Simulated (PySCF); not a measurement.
Screening by computed properties: pick the candidate that meets the target.

Each SMILES stands for a single optimised conformer of the isolated species, non-relativistic unless stated. Electronic properties by PySCF.

The conformers computed, where there is a choice (atom-mapped SMILES and torsion angles):
- `[CH2:1]=[C:2]([F:3])/[CH:4]=[C:5]([CH3:6])\[C:7]=[CH:8]/[F:9]`: C1–C2–C4–C5 179°
- `[SiH2:1][C@@H:2]([SiH3:3])[CH2:4][SiH3:5]`: Si1–C2–C4–Si5 49°
- `[CH2:1][C:2](=[CH:3]/[C:4](=[CH2:5])[F:6])/[CH:7]=[CH:8]/[F:9]`: C2–C3–C4–C5 180°, C1–C2–C7–C8 -41°
- `[F:1][C:2]([Cl:3])[SiH2:4][SiH2:5][PH2:6]`: F1–C2–Si4–Si5 79°, C2–Si4–Si5–P6 97°, H–P6–Si5–Si4 47°, H–P6–Si5–Si4 -46°
- `[CH3:1][CH:2]([CH3:3])[O:4][C:5]([F:6])[F:7]`: C1–C2–O4–C5 72°, C2–O4–C5–F6 47°
- `[F:1][C@@H:2]([Cl:3])[SiH2:4][SiH2:5][PH:6]`: F1–C2–Si4–Si5 -177°, C2–Si4–Si5–P6 -178°, H–P6–Si5–Si4 72°
- `[O:1]=[C:2]([OH:3])[C:4]([F:5])[F:6]`: O1–C2–C4–F5 0°, H–O3–C2–O1 0°

(1) Wanted: smallest rotational constant between 0.9 GHz and 1.3 GHz (GFN2-xTB) and isotropic g value below 2.004 (unrestricted B3LYP/pcH-1, mean-field spin–orbit), at GFN2-xTB geometries. Which candidate meets both?
A. `F[C@@H](Cl)[SiH2][SiH2][PH]` [radical]
B. `[SiH2][C@@H]([SiH3])C[SiH3]` [radical]
C. `C=C(F)/C=C(C)\[C]=C/F` [radical]
D. `O=C(O)[C](F)F` [radical]
E. `F[C](Cl)[SiH2][SiH2]P` [radical]
F. `[CH2]C(=C/C(=C)F)/C=C/F` [radical]
G. `CC(C)O[C](F)F` [radical]

Answers

(1) B. Computed values:
```csv
species,smallest rotational constant,isotropic g value
F[C@@H](Cl)[SiH2][SiH2][PH] [radical],0.532 GHz,2.01181
F[C](Cl)[SiH2][SiH2]P [radical],0.600 GHz,2.00657
[CH2]C(=C/C(=C)F)/C=C/F [radical],0.710 GHz,2.00243
C=C(F)/C=C(C)\[C]=C/F [radical],0.761 GHz,2.00209
[SiH2][C@@H]([SiH3])C[SiH3] [radical],1.036 GHz,2.00352
CC(C)O[C](F)F [radical],1.520 GHz,2.00323
O=C(O)[C](F)F [radical],2.123 GHz,2.00479
```

Cost: 7 timed runs behind this (inputs of 7 to 16 atoms) took 17 to 89 s of wall time each (median 74 s), on one thread of Arm Neoverse V1 or Arm Neoverse V2. The hosts were shared, so the times are rough.
